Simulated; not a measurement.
Wavefunction ladder for CH₉NOSi₂, SMILES `CN([SiH3])[SiH2]O`

```xyz
14

C     0.4687    0.4253   -1.4348
N     0.1129   -0.2069   -0.1667
Si   -0.9965   -1.5312   -0.2639
Si    0.6369    0.5041    1.3076
O    -0.3179    1.7044    1.9099
H     0.7396   -0.3256   -2.1847
H    -0.3511    1.0261   -1.8459
H     1.3352    1.0805   -1.3080
H    -1.2266   -2.0520    1.1053
H    -2.2960   -1.1147   -0.8638
H    -0.4328   -2.5977   -1.1382
H     0.6221   -0.5351    2.3572
H     1.9919    1.0590    1.0372
H    -0.2862    2.5639    1.4888
```

Total charge 0; spin multiplicity 1. The geometry is a stationary point of PBE0-D4/def2-TZVP. It is one conformer, not always the lowest. Frozen core, restricted reference. CBS rows extrapolate triple and quadruple zeta; past MP2 they add the triple-zeta difference.

```json
{"basis": "def2-TZVPP", "HF (Eh)": "-750.47400", "MP2 corr.": "-0.88168", "CCSD corr.": "-0.93553", "(T)": "-0.03398", "CCSD(T) total": "-751.44351"}
{"basis": "def2-QZVPP", "HF (Eh)": "-750.50147", "MP2 corr.": "-0.94618", "CCSD corr.": "–", "(T)": "–", "CCSD(T) total": "–"}
{"basis": "CBS(def2)", "HF (Eh)": "-750.50525", "MP2 corr.": "-0.99395", "CCSD corr.": "-1.04780", "(T)": "as TZ", "CCSD(T) total": "-751.58703"}
```

Wall-clock times of runs on this molecule (14 atoms): PBE0-D4/def2-TZVPP single point, 4.4 s; MP2/def2-QZVPP single point, 39 s; PBE0-D4/def2-TZVP relaxation, 78 s; CCSD(T)/def2-TZVPP single point, 16 min. They ran on 4 threads of Arm Neoverse V1. The hosts were shared with other jobs. The program was a development build.
